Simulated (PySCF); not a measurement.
# Pa⁸⁷⁺: ionisation energy

Pa⁸⁷⁺ [He] 2s2 → Pa⁸⁸⁺ [He] 2s1 [2s1/2^1, M_J = 1/2], as a difference of total energies. All numbers are calculated (PySCF 2.14, the two-component X2C-1e Hamiltonian, in an uncontracted even-tempered set (16 s from 88 bohr⁻², ratio 2.4; 13 p from 110 bohr⁻², ratio 2.4; 5 d from 360 bohr⁻², ratio 2.6; 4 f from 530 bohr⁻², ratio 2.6)). Correlated levels: nothing frozen; the 22 highest virtual spinors dropped. "Screened" scales the spin-orbit matrix elements by Boettger's factors to mimic the two-electron term; Breit and QED terms are absent.

| method | ionisation energy (eV) |
| --- | --- |
| GMP2 (spin-free) | 31579.4 |
| GHF (screened spin-orbit) | 31575.6 |
| GMP2 (screened spin-orbit) | 31582.4 |

Problem. How much does correlation contribute at GMP2 (screened spin-orbit)?

Solution. 31582.4 − (31575.6) = 6.8 eV, measured against GHF (screened spin-orbit).

For this ion Breit and QED terms and the two-electron picture change, all absent here, outweigh the correlation shift from GHF to GMP2.

For comparison: 31520 ± 250 eV (theoretical estimate listed by NIST; NIST Atomic Spectra Database, ionization energies).
